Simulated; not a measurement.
Harmonic frequencies (cm⁻¹) at PBE0-D4/def2-TZVP from the program: 141, 486, 508, 674, 730, 827, 901, 966, 970, 1079, 1092, 1169, 1312, 1400, 1963, 2719, 3101, 3152.

(1) Which molecule is it?
A. `OC[SiH](O)F`
B. `OBC#CO`
C. `B1OC=CO1`
D. `O=C1CBO1`

Answers

(1) D.

Wall times of runs on species here: PBE0-D4/def2-TZVP vibrational analysis (4 runs), 91 s to 1.9 min each. They ran on 2 to 4 threads of Arm Neoverse V1 or Arm Neoverse V2 (where recorded). Some shared hosts; development build.
